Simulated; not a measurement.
Values are calculated unless marked as measured or tabulated.
Problem. Excited configurations of Pu II: one electron is placed in a higher orbital outside [Rn] 5f6. The ground configuration is [Rn] 5f6 7s1. Code: a radial shooting solver on a logarithmic mesh with Libxc functionals. Model: scalar-relativistic Kohn-Sham, BLYP, spin-unpolarised, spherical densities, finite nucleus; Fermi nuclear charge, rms radius 5.8948 fm. Excitation = E - E(ground); binding = E(ion) - E, where the ion is the core of charge +2; n* = 2/sqrt(2 binding) in atomic units, and the quantum defect is n - n*.

| outer orbital | excitation (eV) | binding (eV) | n* | quantum defect | eigenvalue (eV) | <r> (bohr) |
|---|---|---|---|---|---|---|
| 6d | 2.274 | 9.541 | 2.388 | 3.612 | -6.149 | 3.214 |
| 6f | 8.413 | 3.403 | 3.999 | 2.001 | -2.333 | 8.794 |
| 7p | 3.967 | 7.848 | 2.633 | 4.367 | -5.784 | 5.008 |

Estimate the row for 7d.

Solution. excitation (eV) 7.359; binding (eV) 4.457; n* 3.494; quantum defect 3.506; eigenvalue (eV) -3.308; <r> (bohr) 7.976. The Delta-SCF ionisation energy is 11.816 eV (NIST Atomic Spectra Database: 11.5 eV, semi-empirical). Self-interaction in the functional shifts the binding energies and quantum defects, so they are the method's values and not measured ones. Spin polarisation and multiplet splitting are left out, so open shells lie too high by an amount that depends on their filling. Spin-orbit splitting is averaged out at the scalar-relativistic level.

Beside tabulated values, note that spin-unpolarised runs miss the spin-polarisation part of the exchange energy of open shells, and scalar-relativistic runs lack spin-orbit coupling.

Run times: 6 timed runs behind this needed 0.23 to 0.35 s of wall time each (median 0.25 s), on one thread (processor not recorded).
